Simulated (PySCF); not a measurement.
Precursor series Zr OCH3-Br. All species are isolated molecules in the gas phase. One relaxed conformer stands for each flexible species; it need not be the lowest.

The charge on the central atom (Mulliken) from two functionals at the same geometries (r2SCAN-D4/def2-SVP), both in PySCF: PBE-D3(BJ)/def2-TZVP and TPSSh-D3(BJ)/def2-TZVP. 

| species | PBE-D3(BJ)/def2-TZVP (e) | TPSSh-D3(BJ)/def2-TZVP (e) |
|---|---|---|
| 0 of 4 OCH3 replaced by Br ([Zr(OCH3)4]) | 1.50 | 1.76 |
| 1 of 4 OCH3 replaced by Br | 1.45 | 1.67 |
| 2 of 4 OCH3 replaced by Br | 1.37 | 1.57 |
| 3 of 4 OCH3 replaced by Br | 1.27 | 1.44 |
| 4 of 4 OCH3 replaced by Br ([Zr(Br)4]) | 1.14 | 1.28 |

Over these rows, drawn at random from the members with no instability flagged (it was tested for open shells, ions and some series alone), PBE minus TPSSh-D3(BJ): mean -0.20 e, from -0.26 e to -0.14 e.
